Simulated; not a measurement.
Results of a calculation; reference values are marked as such.
Md+, configuration [Rn] 5f13 7s1. Code: a radial shooting solver on a logarithmic mesh with Libxc functionals. Model: Dirac Kohn-Sham, OLYP, spin-unpolarised, spherical densities, point nucleus; open shells fill j = l - 1/2 first.

Normalised radial functions P(r) = r R(r) (large component), r in bohr:

r	5d5/2	6p1/2
0.0008021	0.0000	0.0165
0.001296	0.0001	0.0243
0.002078	0.0002	0.0365
0.003358	0.0008	0.0562
0.005428	0.0029	0.0872
0.008771	0.0104	0.1318
0.01418	0.0351	0.1808
0.02273	0.1045	0.1929
0.03673	0.2659	0.0860
0.05935	0.4975	-0.1611
0.09592	0.4911	-0.2464
0.155	-0.1926	0.1767
0.2505	-0.7773	0.2845
0.4016	0.2433	-0.4521
0.649	1.3574	-0.0963
1.049	0.7796	0.9442
1.695	0.1306	0.7429
2.739	0.0052	0.1800
4.392	0.0000	0.0127
7.097	0.0000	0.0001
11.47	0.0000	0.0000

5d5/2: eigenvalue -141.75 eV, 2 radial nodes at r = 0.140, 0.373 bohr, <r> = 0.742 bohr, 90 % of the charge inside 1.08 bohr. 6p1/2: eigenvalue -44.491 eV, 4 radial nodes at r = 0.0442, 0.132, 0.305, 0.675 bohr, <r> = 1.37 bohr, 90 % of the charge inside 1.98 bohr.

The run behind this took 0.18 s on one thread (processor not recorded).
